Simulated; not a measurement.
Trial structure: C2H4FSi (charge -1), drawn as C/[C-]=[SiH]/F.

```xyz
8

Si     1.4958    -0.1500    -0.0301
C     -0.0335    -0.7923     0.2063
C     -1.2584     0.0467     0.0458
F      2.8580    -1.1254     0.1594
H      1.6501     1.2642    -0.4027
H     -2.1540    -0.5759     0.2480
H     -1.3194     0.4394    -0.9912
H     -1.2387     0.8932     0.7644
```
Charge -1, spin multiplicity 1.

Calculation: B3LYP (VWN5)-D3(BJ)/def2-TZVPD, restricted.

After 21 energy evaluations the energy has fallen by 72.2 kJ/mol and the intended bonds are there, as the stereoisomer C/[C-]=[SiH]\F. The end point (Cs): minimum.

Final geometry:
```xyz
8

Si     1.5955     0.0068    -0.0753
C      0.0212     0.5241    -0.1366
C     -1.3842     0.0634     0.0473
F      2.4516    -1.4017     0.2498
H      2.7204     0.9256    -0.3646
H     -1.5297    -0.9945     0.3273
H     -1.9764     0.2198    -0.8689
H     -1.8985     0.6564     0.8209
```

Another start of this set ends 165.6 kJ/mol lower at this level (C/C=[Si-]\F; Cs). Bonds are judged by distance (1.2 times the sum of covalent radii, 1.32 for bridging hydrogen, 1.5 where pieces are held stiffly; atoms across a flat four-ring of two O, N, S or halogen bridges, and doubly bridged s-block atoms, are not joined).
